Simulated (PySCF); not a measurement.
The PySCF input, for methylamine with one C–H bond (to the second-to-last atom listed) stretched far beyond its equilibrium length:
```python
from pyscf import gto, scf, mcscf, mrpt
import numpy

mol = gto.M(
    atom='''
C     0.06015742    0.70059241   -0.00131411
N     0.03966195   -0.75172453    0.00299697
H    -0.93451955    1.16943137   -0.01795391
H    -0.46398692   -1.09295311    0.81518120
H    -0.43905591   -1.09816464   -0.82195807
H     1.32227050    1.52216483    2.13619319
H     0.61294631    1.03728935   -0.87767727
''',
    basis='sto-3g',
    verbose=4,
)

mf = scf.RHF(mol)
mf.kernel()
mc = mcscf.CASCI(mf, 4, 6)
mc.fix_spin_(ss=0.0)
mc.kernel()
occ = numpy.linalg.eigvalsh(mc.fcisolver.make_rdm1(mc.ci, mc.ncas, mc.nelecas))[::-1]
ss = mc.fcisolver.spin_square(mc.ci, mc.ncas, mc.nelecas)[0]
print('natural occupations', occ.round(4), ' <S^2>', round(ss, 4))
e2 = mrpt.NEVPT(mc).kernel()
print('E(NEVPT2) = %.10f' % (mc.e_tot + e2))
```

Problem. What does this run give for the NEVPT2 correction, total energy, SCF-reference HOMO-LUMO gap, nuclear repulsion energy, SCF-reference Mulliken (on the basis functions themselves) charges in atom order?

Solution. 
```yaml
NEVPT2 correction: -0.0881 Eh
total_energy: -93.9380 Eh
SCF-reference HOMO-LUMO gap: 8.00 eV
nuclear_repulsion_energy: 39.4051 Eh
SCF-reference Mulliken (on the basis functions themselves) charges in atom order: C1 0.02, N2 -0.40, H3 0.05, H4 0.17, H5 0.17, H6 -0.07, H7 0.06
```
